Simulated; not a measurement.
Reaction (formal exchange of groups at the As–C bond): `C[As]([SiH3])C(C)(C)C` + `[NH2][GaH][Br]` → `C[As]([SiH3])[Ga]([NH2])[Br]` + `CC(C)C`

Isolated molecules relaxed with PBE0-D4/def2-TZVP; ΔE leaves out vibrations. CBS: MP2 limit from def2 TZ/QZ plus the TZ coupled-cluster correction, frozen cores. Functionals use def2-TZVPP. HSE06 is defined as in plane-wave codes. For As, Br, Ga outer-core shells are correlated without core-valence functions, which leaves a few kJ/mol of doubt a bond. Scalar relativity is left out up to krypton. One conformer a species, not always the lowest.

```csv
level,ΔE (kJ/mol),difference from CCSD(T)/CBS
LDA (SPW92),-92.1,7.9
revPBE-D4,-97.2,2.8
PBE0-D4,-107.4,-7.4
r2SCAN0-D4,-107.9,-7.9
HSE06-D4,-108.3,-8.3
ωB97M-V,-98.3,1.7
PBE-QIDH,-105.9,-5.9
PBE,-112.5,-12.5
BLYP,-118.8,-18.8
PBE0,-113.6,-13.6
MP2/def2-SVP,-98.4,1.6
SCS-MP2/def2-TZVPP,-98.4,1.6
CCSD/def2-TZVPP,-101.1,-1.1
HF/def2-QZVPP,-119.6,-19.6
MP2/def2-QZVPP,-97.1,2.9
MP2/CBS(def2),-98.7,1.3
CCSD(T)/CBS,-100.0,0
```

Largest T1 diagnostic among the species: 0.011.

Leaving LDA and LC-ωPBE aside and taking each functional with its dispersion term where it has one, the values spread over 18.6 kJ/mol, from BHLYP-D4 to B97M-V. LDA lies +20.5 kJ/mol from PBE without D4. In def2-TZVPP, CCSD(T) changes the Hartree–Fock value by +23.7 kJ/mol (the triples alone add +3.5 kJ/mol) and MP2 by +25.0 kJ/mol.

CCSD(T)/CBS has its own doubt, a few kJ/mol and more with outer-core shells, so smaller differences from it don't rank the levels.

Wall-clock times of runs on species here (6 to 22 atoms): revPBE-D4/def2-TZVPP single point (4 runs), 1.2 to 8 s each on 2 to 5 threads, plus one NVIDIA H100 GPU for 2 of the runs; PBE0-D4/def2-TZVP vibrational analysis (3 runs), 83 s to 2.4 min each on 2 to 4 threads, plus one NVIDIA H100 GPU for one of the runs. They ran on AMD EPYC 7R13 or Intel Xeon 6975P-C (where recorded). Some hosts and some GPUs were shared, so the times are rough. The program was a development build.
